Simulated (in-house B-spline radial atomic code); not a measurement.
## Ionising Pa78+ with different functionals

Computed with a radial B-spline atomic code at the basis-set limit: scalar-relativistic (spin-free X2C) Hamiltonian, Fermi nucleus of rms radius 5.69952 fm, spin-polarised at highest spin, spherical fractional occupations for the functionals. The ionisation energy is the difference of two self-consistent energies, [Ne] 3s2 3p1 → [Ne] 3s2, without Breit or QED terms; ε is the level of the shell that loses the electron (its least bound occupied spin orbital). There is no spin-orbit coupling in this Hamiltonian.

```json
{"method": "LDA PW92", "rung": "LDA", "ΔSCF (eV)": "10588.5", "-ε(3p) (eV)": "10510.0"}
{"method": "PBEsol", "rung": "GGA", "ΔSCF (eV)": "10588.2", "-ε(3p) (eV)": "10510.4"}
{"method": "BLYP", "rung": "GGA", "ΔSCF (eV)": "10591.2", "-ε(3p) (eV)": "10513.2"}
{"method": "PW91", "rung": "GGA", "ΔSCF (eV)": "10591.0", "-ε(3p) (eV)": "10513.0"}
{"method": "SCAN", "rung": "meta-GGA", "ΔSCF (eV)": "10585.8", "-ε(3p) (eV)": "10511.0"}
{"method": "TPSS", "rung": "meta-GGA", "ΔSCF (eV)": "10588.6", "-ε(3p) (eV)": "10511.7"}
{"method": "r2SCAN", "rung": "meta-GGA", "ΔSCF (eV)": "10585.2", "-ε(3p) (eV)": "10510.7"}
```

(1) Among the functionals, which spreads more, the ΔSCF values or the orbital energies?

(2) How do they compare with the NIST value?

## Answers

(1) The ΔSCF values: ΔSCF values span about 6.0 eV and the orbital energies 3.2 eV.

(2) NIST lists 11290 eV ± 120 (tabulated theory, ground level to ground level). Errors run from -704.8 to -698.8 eV. The correlated functionals all miss on the same side by more than they spread, so the cause is common to them (spin-orbit coupling, Breit-QED terms, multiplet and fine-structure energies, or a listed next ion that isn't the cheapest removal here) and closeness doesn't rank the functionals.

Timing: 7 timed runs behind this took 0.1 to 0.31 s of wall time each (median 0.11 s), on one thread (processor not recorded).
